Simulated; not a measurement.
A set of 12 reactions (silylene loss), with CCSD(T)/CBS values in kJ/mol:

```tsv
reaction	ΔE
`F[Si](Cl)(O[SiH3])O[SiH3]` → `O[Si](F)(Cl)O[SiH3]` + `[SiH2]`	343.1
`CC[Se][SiH3]` → `CC[SeH]` + `[SiH2]`	296.5
`O[SiH]([SiH3])[SeH]` → `O[SiH2][SeH]` + `[SiH2]`	235.7
`CB(Cl)B[SiH3]` → `BB(C)Cl` + `[SiH2]`	231.3
`[F][Ge][O][SiH3]` → `[OH][Ge][F]` + `[SiH2]`	332.4
`[SiH3][SiH]1CCS1` → `C1CS[SiH2]1` + `[SiH2]`	239.4
`[SiH3][NH][SbH2]` → `[NH2][SbH2]` + `[SiH2]`	294.0
`F[C@H]1O[Si@H]1[SiH3]` → `FC1O[SiH2]1` + `[SiH2]`	241.9
`NB[Se][SiH3]` → `NB[SeH]` + `[SiH2]`	296.0
`[SiH3][SiH2][CH2][GaH2]` → `[SiH3][CH2][GaH2]` + `[SiH2]`	238.4
`O[Si]([SiH3])([SiH3])S` → `O[SiH]([SiH3])S` + `[SiH2]`	240.6
`N[SiH]([SiH3])S` → `N[SiH2]S` + `[SiH2]`	234.6
```

Gas-phase electronic energies from the program, PBE0-D4/def2-TZVP geometries. CBS: MP2 limit from def2 TZ/QZ plus the TZ coupled-cluster correction, frozen cores. This one scheme is used for every species. DFT in def2-TZVPP. B3LYP here is the variant with VWN-RPA as its local correlation; programs differ in this. Elements past krypton have def2 core potentials. For Ga, Ge, Sb, Se outer-core shells are correlated without core-valence functions, which leaves a few kJ/mol of doubt a bond. Scalar relativity is left out up to krypton. Each species was taken in one conformer, which may not be the lowest.

Give the mean, mean absolute and largest difference (level minus CCSD(T)/CBS, kJ/mol) for: PBE-D4, PBE0-D4, B3LYP-D4, ωB97X-V, ωB97M-V, B2PLYP, r2SCAN, PBE0, B3LYP, MP2/def2-TZVPP, SCS-MP2/def2-TZVPP, CCSD(T)/def2-TZVPP, MP2/def2-QZVPP, SCS-MP2/def2-QZVPP. (Estimate.)

The calculation gave: 
```json
{"level": "PBE-D4", "mean": "7.7", "mean absolute": "12.8", "largest": "18.3"}
{"level": "PBE0-D4", "mean": "14.7", "mean absolute": "14.7", "largest": "21.8"}
{"level": "B3LYP-D4", "mean": "-3.2", "mean absolute": "3.2", "largest": "-7.4"}
{"level": "ωB97X-V", "mean": "9.1", "mean absolute": "9.1", "largest": "11.1"}
{"level": "ωB97M-V", "mean": "-7.8", "mean absolute": "7.8", "largest": "-9.0"}
{"level": "B2PLYP", "mean": "-6.6", "mean absolute": "6.6", "largest": "-8.9"}
{"level": "r2SCAN", "mean": "19.2", "mean absolute": "19.2", "largest": "23.6"}
{"level": "PBE0", "mean": "6.6", "mean absolute": "9.1", "largest": "13.9"}
{"level": "B3LYP", "mean": "-17.8", "mean absolute": "17.8", "largest": "-23.0"}
{"level": "MP2/def2-TZVPP", "mean": "10.7", "mean absolute": "10.7", "largest": "16.0"}
{"level": "SCS-MP2/def2-TZVPP", "mean": "-1.9", "mean absolute": "4.9", "largest": "7.1"}
{"level": "CCSD(T)/def2-TZVPP", "mean": "-7.5", "mean absolute": "7.5", "largest": "-10.6"}
{"level": "MP2/def2-QZVPP", "mean": "15.3", "mean absolute": "15.3", "largest": "21.0"}
{"level": "SCS-MP2/def2-QZVPP", "mean": "2.8", "mean absolute": "4.4", "largest": "11.7"}
```

The largest T1 diagnostic in the set is 0.016, for `F[C@H]1O[Si@H]1[SiH3]` (customary mark 0.02).

CCSD(T)/CBS is a level of theory with its own doubt, and the functionals carry their triple-zeta basis error, so these figures describe this set and don't rank the functionals.

Wall-clock times of runs on species here (3 to 13 atoms): CCSD(T)/def2-QZVPP single point, 2.1 s on 2 threads; PBE0-D4/def2-TZVPP single point (25 runs), 0.25 to 11 s each on 2 to 4 threads, plus one NVIDIA H100 GPU for 2 of the runs; wB97X-V/def2-TZVPP single point (25 runs), 0.7 to 17 s each on 2 to 4 threads, plus one NVIDIA H100 GPU for 2 of the runs; wB97M-V/def2-TZVPP single point (25 runs), 0.85 to 19 s each on 2 to 4 threads, plus one NVIDIA H100 GPU for 2 of the runs; PBE0-D4/def2-TZVP relaxation (25 runs), 1.3 s to 4.3 min each on 2 to 4 threads, plus one NVIDIA H100 GPU for 2 of the runs; PBE0-D4/def2-TZVP vibrational analysis (16 runs), 0.9 s to 3.6 min each on 2 to 4 threads. They ran on various AMD EPYC, Arm Neoverse and Intel Xeon processors (where recorded). Some hosts and some GPUs were shared, and the program was a development build.
